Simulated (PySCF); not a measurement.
C6H13Te, charge +1, singlet, at a GFN2-xTB geometry (a state made from the parent by changing its charge) (all electrons, no relativity). Base run: SVWN5/STO-3G in PySCF.

Geometry (Å):
```xyz
20

C      2.8858    -0.1764    -0.3210
C      1.4761    -0.5940    -0.2952
C      1.1830    -1.9928    -0.6315
Te     0.1151     0.8157     0.2404
C     -1.8769    -0.1912     0.1181
C     -2.2742    -0.4562    -1.3214
C     -1.9630    -1.4077     1.0188
H      3.2545    -0.2095    -1.3511
H      3.0428     0.8287     0.0696
H      3.5038    -0.8879     0.2319
H      0.2149    -2.1210    -1.1100
H      1.1655    -2.5803     0.2926
H      1.9655    -2.4198    -1.2577
H     -2.5028     0.6083     0.5263
H     -2.2145     0.4478    -1.9251
H     -1.6654    -1.2285    -1.7862
H     -3.3078    -0.7988    -1.3368
H     -3.0064    -1.7132     1.0822
H     -1.3972    -2.2499     0.6301
H     -1.6226    -1.1841     2.0286
```
Charge +1, spin multiplicity 1.
All else is at PySCF's defaults.
Base energy -6774.44028 Eh.

Variants of this job, named by their change:

```json
[
 {"change": "base", "ΔE vs base (mEh)": "0.000", "grid points": "234176", "electrons on the grid": "99.99992", "outcome": "converged"},
 {"change": "grids.becke_scheme = stratmann", "ΔE vs base (mEh)": "-0.005", "grid points": "234176", "electrons on the grid": "99.99993", "outcome": "converged"},
 {"change": "grids.level = 1", "ΔE vs base (mEh)": "0.031", "grid points": "71248", "electrons on the grid": "99.99979", "outcome": "converged"},
 {"change": "grids.radi_method = gauss_chebyshev", "ΔE vs base (mEh)": "0.000", "grid points": "228088", "electrons on the grid": "99.99992", "outcome": "converged"},
 {"change": "small_rho_cutoff = 0", "ΔE vs base (mEh)": "0.000", "grid points": "234176", "electrons on the grid": "99.99992", "outcome": "converged"},
 {"change": "grids.level = 0", "ΔE vs base (mEh)": "-24.087", "grid points": "17408", "electrons on the grid": "99.99723", "outcome": "converged"},
 {"change": "grids.level = 2", "ΔE vs base (mEh)": "-0.002", "grid points": "151128", "electrons on the grid": "99.99995", "outcome": "converged"},
 {"change": "grids.level = 7", "ΔE vs base (mEh)": "-0.015", "grid points": "1261104", "electrons on the grid": "100.00000", "outcome": "converged"},
 {"change": "grids.prune = dft.gen_grid.sg1_prune", "ΔE vs base (mEh)": "-", "grid points": "-", "electrons on the grid": "-", "outcome": "input refused"},
 {"change": "grids.level = 5", "ΔE vs base (mEh)": "-0.015", "grid points": "610712", "electrons on the grid": "100.00000", "outcome": "converged"},
 {"change": "grids.atom_grid = (150, 974)", "ΔE vs base (mEh)": "-0.015", "grid points": "1621240", "electrons on the grid": "100.00000", "outcome": "converged"}
]
```

- grids.prune = dft.gen_grid.sg1_prune: ended with `IndexError: index 52 is out of bounds for axis 0 with size 19`
